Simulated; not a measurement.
Reactions of C2H10ClGeNSi (`CC[N]([GeH3])[SiH2]Cl`).

Gas-phase electronic energies from the program, PBE0-D4/def2-TZVP geometries. CCSD(T)/CBS is the MP2 limit (def2-TZVPP, def2-QZVPP) plus CCSD(T) − MP2 in def2-TZVPP, frozen cores. This one scheme is used for every species, atoms too. Functionals use def2-TZVPP. No spin–orbit coupling; open shells (•) take unrestricted orbitals. Spin–orbit coupling would lower the free atoms: a little for C, Cl, Si; clearly for Ge. Bonds to Ge are less sure, by a few kJ/mol each and by 10 to 20 or more in all where they break to atoms, as the def2 sets lack core-valence functions. Scalar relativity is left out up to krypton. Each species was taken in one conformer, which may not be the lowest.

| reaction | CCSD(T)/CBS(def2) (eV) |
| --- | --- |
| `CC[N]([GeH3])[SiH2]Cl` + `F[CH2][AlH2]` → `F[CH2][AlH][GeH3]` + `CCN[SiH2]Cl` | -0.23 |
| `CC[N]([GeH3])[SiH2]Cl` + `NC[SiH3]` → `[SiH3]CN[SiH2]Cl` + `CC[NH][GeH3]` | ? |
| `CC[N]([GeH3])[SiH2]Cl` → `CCN[SiH2]Cl` + `[GeH2]` | 1.87 |
| `CC[N]([GeH3])[SiH2]Cl` → 2 C• + Cl• + Ge• + 10 H• + N• + Si• | ? |
| `CC[N]([GeH3])[SiH2]Cl` + `CO[SiH](O)F` → `CO[SiH](F)O[SiH2]Cl` + `CC[NH][GeH3]` | ? |
| `CC[N]([GeH3])[SiH2]Cl` + H–F → `[F][GeH3]` + `CCN[SiH2]Cl` | -0.38 |
| `CC[N]([GeH3])[SiH2]Cl` + CH₃SH → `CCSC` + `Cl[SiH2][NH][GeH3]` | -0.30 |
| `CC[N]([GeH3])[SiH2]Cl` + `CCS` → `CCS[SiH2]Cl` + `CC[NH][GeH3]` | 0.16 |
| `CC[N]([GeH3])[SiH2]Cl` + `CO[SiH](F)S` → `CO[SiH](F)S[SiH2]Cl` + `CC[NH][GeH3]` | 0.09 |
| `CC[N]([GeH3])[SiH2]Cl` + `C=CCCCCCCCC` → `C=CCCCCCCCCCC` + `Cl[SiH2][NH][GeH3]` | -0.39 |

Question: Fill in the missing values. (An estimate is asked.)

Answer: the program gave: `CC[N]([GeH3])[SiH2]Cl` + `NC[SiH3]` → `[SiH3]CN[SiH2]Cl` + `CC[NH][GeH3]`: +0.13 eV; `CC[N]([GeH3])[SiH2]Cl` → 2 C• + Cl• + Ge• + 10 H• + N• + Si•: +56.73 eV; `CC[N]([GeH3])[SiH2]Cl` + `CO[SiH](O)F` → `CO[SiH](F)O[SiH2]Cl` + `CC[NH][GeH3]`: -0.40 eV.

Largest T1 diagnostic: 0.012, for `F[CH2][AlH][GeH3]`.

Wall times of runs on species here (2 to 36 atoms): PBE0-D4/def2-TZVPP single point (21 runs), 0.15 to 12 s each on 2 to 11 threads, plus one NVIDIA H100 GPU for 5 of the runs; PBE0-D4/def2-TZVP vibrational analysis (14 runs), 1.2 s to 3 min each on 2 to 4 threads, plus one NVIDIA H100 GPU for 2 of the runs. They ran on various AMD EPYC, Arm Neoverse and Intel Xeon processors (where recorded). Some hosts and some GPUs were shared with other jobs. The program was a development build.
